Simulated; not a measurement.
The mean radii <r> (bohr) of the occupied orbitals of an atom or ion are listed with their occupations. Calculated with a radial shooting solver on a logarithmic mesh with Libxc functionals: Dirac Kohn-Sham, PBE, spin-unpolarised, spherical densities, point nucleus.

orbital  occ.      <r>
1s1/2       2  0.01081
2s1/2       2  0.04451
2p1/2       2  0.03519
2p3/2       4  0.04757
3s1/2       2   0.1172
3p1/2       2   0.1092
3p3/2       4   0.1313
3d3/2       4   0.1122
3d5/2       6   0.1184
4s1/2       2   0.2521
4p1/2       2   0.2487
4p3/2       4   0.2898
4d3/2       4   0.2820
4d5/2       6   0.2933
4f5/2       6   0.2738
4f7/2       8   0.2791
5s1/2       2   0.5054
5p1/2       2   0.5178
5p3/2       4   0.6017
5d3/2       4   0.6463
5d5/2       6   0.6730
6s1/2       1    1.062
6p1/2       2    1.146
5f5/2       6   0.8320
6p3/2       4    1.352
5f7/2       8   0.8518
6f5/2       1    2.639

Name the element and its charge. Open shells, if any, fill j = l - 1/2 first.

Answer. Z = 106, seaborgium, charge +6: Sg6+ in [Xe] 4f14 5d10 5f14 6s1 6p6 6f1. The 1s radius gives Z: for a bare nucleus <r> = (2 gamma + 1)/(2Z) with gamma = sqrt(1 - (Z/c)^2), 0.0107 bohr for Z = 106, and screening makes it slightly larger (0.01081 here). The occupations add up to 100, and the charge is Z minus that.

Cost: the calculation behind this took 0.22 s on one thread (processor not recorded).
